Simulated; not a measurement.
Program: an electronic-structure code. Geometries: PBE0-D4/def2-TZVP. ΔE: electronic, gas phase. CCSD(T)/CBS adds triple-zeta CCSD(T) − MP2 to the extrapolated MP2 energy (def2 sets, frozen cores). Functionals use def2-TZVPP. One conformer a species, not always the lowest.

`[BH2][AlH][O]C` → `OC[BH][AlH2]`  (isomerisation)

`[BH2][AlH][O]C`:

Cartesian coordinates in Å:
```
B -1.479 0.049 1.512
Al -0.262 -1.248 0.343
O 0.816 -0.616 -0.800
C 1.150 0.672 -1.218
H -2.579 0.390 1.175
H -1.134 0.484 2.577
H -0.267 -2.831 0.442
H 2.218 0.857 -1.060
H 0.945 0.789 -2.288
H 0.592 1.454 -0.683
```

`OC[BH][AlH2]`:

Cartesian coordinates in Å:
```
O -0.224 1.036 2.087
C -0.333 0.780 0.701
B 0.361 -0.527 0.232
Al 0.399 -1.235 -1.773
H -0.679 1.858 2.288
H -1.391 0.727 0.379
H 0.089 1.608 0.099
H 0.917 -1.178 1.077
H -0.719 -2.230 -2.321
H 1.580 -0.839 -2.769
```

| level | ΔE (kJ/mol) |
| --- | --- |
| CAM-B3LYP-D4 | 138.2 |
| PBE-QIDH | 132.4 |
| LC-ωPBE | 129.2 |
| HF/def2-QZVPP | 150.2 |

Problem. What does CCSD(T)/CBS give? (Estimate.)

Solution. Computed: +136.0 kJ/mol. The listed levels differ from it by 2.2, -3.6, -6.8, 14.2 kJ/mol.

Problem. What do rigid-rotor, harmonic-oscillator terms from PBE0-D4/def2-TZVP frequencies (298.15 K, 1 bar) make of the CCSD(T)/CBS value? (An estimate is asked.)

Solution. The calculation gave: ΔZPE = -5.7 kJ/mol, ΔH = +129.9 kJ/mol, ΔS = -6 J/(mol·K), ΔG = +131.6 kJ/mol.

Largest T1 diagnostic among the species: 0.012.

Leaving LDA and LC-ωPBE aside and taking each functional with its dispersion term where it has one, the values, not all of them listed here, spread over 24.8 kJ/mol, from revPBE-D4 to BHLYP-D4. LDA lies −8.3 kJ/mol from PBE without D4. In def2-TZVPP, CCSD(T) changes the Hartree–Fock value by −11.3 kJ/mol (the triples alone add −1.6 kJ/mol) and MP2 changes it by −6.6 kJ/mol.

CCSD(T)/CBS has its own doubt, a few kJ/mol and more with outer-core shells, so smaller differences from it don't rank the levels.

Wall times of runs on species here (10 atoms): revPBE-D4/def2-TZVPP single point (2 runs), 2.4 to 2.6 s each; LC-wPBE/def2-TZVPP single point (2 runs), 3.2 to 3.3 s each; BHLYP-D4/def2-TZVPP single point (2 runs), 3.2 to 3.5 s each; B3LYP-D4/def2-TZVPP single point (2 runs), 5.5 s each; PBE0-D4/def2-TZVP relaxation (2 runs), 34 s to 1.7 min each; PBE0-D4/def2-TZVP vibrational analysis (2 runs), 2.2 to 2.5 min each. They ran on 2 threads of Arm Neoverse V1 or Arm Neoverse V2. The hosts were shared, so the times are rough. The program was a development build.
